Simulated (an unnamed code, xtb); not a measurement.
BGaH4: which of two structures lies lower

Structure X: `[BH2][GaH2]`, a singlet. Structure Y: a singlet given by its coordinates. Both are isolated molecules in the gas phase, relaxed with PBE0-D3(BJ)/def2-SVP; the shapes shown needn't be the lowest conformers.

X (Å):

```csv
atom,x (Å),y (Å),z (Å)
B,-1.5462,2.6344,-0.8716
Ga,-1.4325,1.1405,0.5520
H,-2.4724,3.4143,-0.9156
H,-0.6913,2.7866,-1.7165
H,-0.7295,1.3587,1.9476
H,-2.0427,-0.2952,0.3155
```

Y (Å):

```xyz
6

B     0.8882   -0.7398    0.7179
Ga   -1.0776   -0.6094    0.3027
H     1.0459    0.1084    1.5869
H    -2.6401   -0.5054   -0.0268
H     1.0172   -1.8973    1.0957
H     1.4177   -0.4843   -0.3562
```

Close contacts (Å): B1–Ga2 2.01, B1–H3 1.22, B1–H5 1.22, B1–H6 1.22, Ga2–H4 1.60.

**Question.** Estimate E(Y) − E(X) at the level CCSD(T)/def2-TZVPP.

**Answer.** Calculated at CCSD(T)/def2-TZVPP: E(Y) − E(X) = −11.3 kcal/mol, so structure Y lies lower.

Level by level:

```tsv
level	geometry	E(Y) − E(X) (kcal/mol)	departure from the last row (kcal/mol)	job, with rough time for the two
GFN2-xTB	GFN2-xTB	−38.8	−27.5	optimisation
HF/STO-3G	GFN2-xTB	+37.5	+48.8	single point, 0.4 s
r2SCAN-D4/def2-SVP	GFN2-xTB	−11.7	−0.4	single point, 1.5 s
PBE0-D3(BJ)/def2-SVP	PBE0-D3(BJ)/def2-SVP	−15.8	−4.4	optimisation, 11 s
HF/def2-TZVPP	PBE0-D3(BJ)/def2-SVP	−0.5	+10.8	part of the CCSD(T) run
MP2/def2-TZVPP	PBE0-D3(BJ)/def2-SVP	−12.7	−1.4	part of the CCSD(T) run
CCSD(T)/def2-TZVPP	PBE0-D3(BJ)/def2-SVP	−11.3		single point, 16 s
```

HF/STO-3G puts the two in the other order. HF/def2-TZVPP finds them nearly level. The largest departure from CCSD(T)/def2-TZVPP is that of HF/STO-3G, 48.8 kcal/mol.

With harmonic frequencies from PBE0-D3(BJ)/def2-SVP (ideal gas, rigid rotor, one conformer each, 298.15 K, 1 atm): the zero-point term adds +0.4 kcal/mol; ΔH is −10.5 and ΔG −11.6 kcal/mol.

The correlated steps freeze 10 core orbitals; the filled d shell of Ga is correlated, in a basis made for valence electrons. Programs: unnamed code, xtb 6.7.1; the last row on 1 thread of Intel(R) Xeon(R) 6975P-C (Granite Rapids) on a shared host.

Wall times with 6 atoms in the input: unnamed code (10 runs), 0.12 to 27 s each. They ran on one thread of Intel Xeon 6975P-C (Granite Rapids). The machines were shared with other jobs. The unnamed code was a development build.
